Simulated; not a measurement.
An input meant for the cluster Mo₂O₂⁺ (charge 1, doublet; with a point charge).

```yaml
crystal:
  periodic: [false, false, false]
  atoms:
    - {symbol: Mo, position_ang: [-0.033906, -1.468933, -0.104598]}
    - {symbol: Mo, position_ang: [0.031447, 1.361111, 0.096901]}
    - {symbol: O, position_ang: [-0.608029, 0.145279, -1.081801]}
    - {symbol: O, position_ang: [0.610488, -0.037457, 1.089498]}
basis:
  gaussian: {orbitals: STO-3G, point_charges: [{charge: 1.00, position_ang: [4.459, -0.933, 0.276]}]}
total_charge: 1
magnetization: {spin_polarized: true, initial_magnetization: 7}
hamiltonian: {xc: {name: revPBE}}
```

```sh
$ dft run in.yaml --threads 4 --pin off --events-out ev --progress --plain --max-ram 3916MiB
```

Output, abridged:

```
Functional definition: revPBE
828 factors; integrals over basis functions are off by at most 1.6e-4 eV
mean field evaluation 1: about -218308.2106 eV, gradient 3.8e1 eV
mean field evaluation 2: about -218041.5163 eV, gradient 2.0e2 eV
mean field evaluation 4: about -218279.9306 eV, gradient 7.0e1 eV
mean field evaluation 8: about -218319.2412 eV, gradient 2.0e0 eV
mean field evaluation 16: about -218318.5821 eV, gradient 4.0e0 eV
mean field evaluation 32: about -218316.6435 eV, gradient 6.1e0 eV
mean field evaluation 64: about -218317.4464 eV, gradient 3.4e0 eV
mean field -218319.27771837 eV, -8023.0854740286 hartree, gradient 2.5e-5 eV, S^2 15.823979; 8 other end points of the search recorded, 0 dependent functions left out
reference -218319.27775339 eV, -8023.0854753155 hartree; 53, 46 occupied and 11, 18 virtual orbitals, 828 factors
Total energy: -218319.27775339 eV, -8023.0854753155 hartree
```

Something in this input is off. What?

The spin is set far too high (7 unpaired electrons typed, 1 in the doublet as meant). Self-consistency was reached. The result belongs to that input, not to the species as meant.

Cost: the run behind this (4 atoms in its input) took 6 s (wall time) on 4 threads of Arm Neoverse V2. The host was shared, and the program was a development build.
